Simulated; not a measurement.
A set of 12 reactions (substitution), with CCSD(T)/CBS values in kJ/mol:

```tsv
reaction	ΔE
`C[SiH](S)CCl` + H₂S → `C[SiH](S)CS` + HCl	-16.7
`CN=C=S` + `C=C=CO` → `C=C=COC` + `N=C=S`	21.1
`C[SiH2]B(O)O` + `[F][AlH][SeH]` → `C[Se][AlH][F]` + `OB(O)[SiH3]`	55.2
`[CH3][Zn][CH2][AlH2]` + `N[SiH2]N` → `N[SiH2]N[CH2][AlH2]` + `[CH3][ZnH]`	118.5
`BOCCC` + HBr → `CCCBr` + `BO`	-30.9
`CB(Cl)CF` + `[CH2]1[NH][AlH]1` → `FC[N]1[CH2][AlH]1` + `CBCl`	19.6
`C[O][Ge]([CH3])([OH])[OH]` + `[NH2][Al]([NH2])[OH]` → `C[NH][Al]([NH2])[OH]` + `C[O][GeH]([OH])[OH]`	95.7
`COB(C)OC` + `OCS` → `COCS` + `COB(C)O`	-25.5
`C/C=C(\C)I` + `[CH3][Al]([SH])[Cl]` → `C[S][Al]([CH3])[Cl]` + `C=C(C)I`	24.7
`CBC(C)N` + `[SH][SnH]([Cl])[Cl]` → `C[S][SnH]([Cl])[Cl]` + `CBCN`	8.9
`C=CC[TeH]` + `O[SiH3]` → `[SiH3]OC[TeH]` + `C=C`	66.1
`CO[Si](C)(F)[SeH]` + `C[NH][InH][OH]` → `C[N](C)[InH][OH]` + `CO[SiH](F)[SeH]`	78.4
```

Program: an electronic-structure code. Geometries: PBE0-D4/def2-TZVP. ΔE: electronic, gas phase. CCSD(T)/CBS is the MP2 limit (def2-TZVPP, def2-QZVPP) plus CCSD(T) − MP2 in def2-TZVPP, frozen cores. This one scheme is used for every species. Functionals use def2-TZVPP. B3LYP here is the variant with VWN-RPA as its local correlation; programs differ in this. def2 core potentials past Kr. For Br, Ge, I, In, Se, Sn, Te outer-core shells are correlated without core-valence functions, which leaves a few kJ/mol of doubt a bond. Scalar relativity is left out up to krypton. Each species was taken in one conformer, which may not be the lowest.

(1) Give the mean, mean absolute and largest difference (level minus CCSD(T)/CBS, kJ/mol) for: r2SCAN-D4, PBE0-D4, B3LYP-D4, B2PLYP, PBE, PBE0, HF/def2-TZVPP, SCS-MP2/def2-TZVPP, CCSD/def2-TZVPP, CCSD(T)/def2-TZVPP, MP2/def2-QZVPP, HF/CBS(def2), MP2/CBS(def2), CCSD/CBS(def2). (An estimate is asked.)

The largest T1 diagnostic in the set is 0.019, for `N=C=S` (customary mark 0.02).

CCSD(T)/CBS is a level of theory with its own doubt, and the functionals carry their triple-zeta basis error, so these figures describe this set and don't rank the functionals.

Results:

(1) The calculation gave: 
```tsv
level	mean	mean absolute	largest
r2SCAN-D4	-0.5	2.6	4.9
PBE0-D4	-1.1	3.0	-9.9
B3LYP-D4	-3.2	4.5	-14.6
B2PLYP	-1.4	2.6	-5.8
PBE	-2.4	3.8	-10.2
PBE0	-0.6	2.9	-7.8
HF/def2-TZVPP	-1.5	6.2	-16.9
SCS-MP2/def2-TZVPP	-1.3	2.6	-6.1
CCSD/def2-TZVPP	-0.1	2.3	-6.3
CCSD(T)/def2-TZVPP	-0.7	2.3	4.1
MP2/def2-QZVPP	0.8	3.3	8.4
HF/CBS(def2)	-1.4	6.5	-16.6
MP2/CBS(def2)	1.1	3.7	9.1
CCSD/CBS(def2)	0.6	1.1	3.1
```

Wall-clock times of runs on species here (2 to 15 atoms): PBE0-D4/def2-TZVPP single point (48 runs), 0.2 to 12 s each on 2 to 4 threads, plus one NVIDIA H100 GPU for 4 of the runs; r2SCAN-D4/def2-TZVPP single point (48 runs), 0.45 to 10 s each on 2 to 4 threads, plus one NVIDIA H100 GPU for 4 of the runs; PBE0-D4/def2-TZVP relaxation (48 runs), 0.6 s to 3.1 min each on 2 to 4 threads, plus one NVIDIA H100 GPU for 6 of the runs; PBE0-D4/def2-TZVP vibrational analysis (30 runs), 1.5 s to 3.4 min each on 2 to 4 threads, plus one NVIDIA H100 GPU for 3 of the runs. They ran on various AMD EPYC, Arm Neoverse and Intel Xeon processors (where recorded). Some hosts and some GPUs were shared with other jobs. The program was a development build.
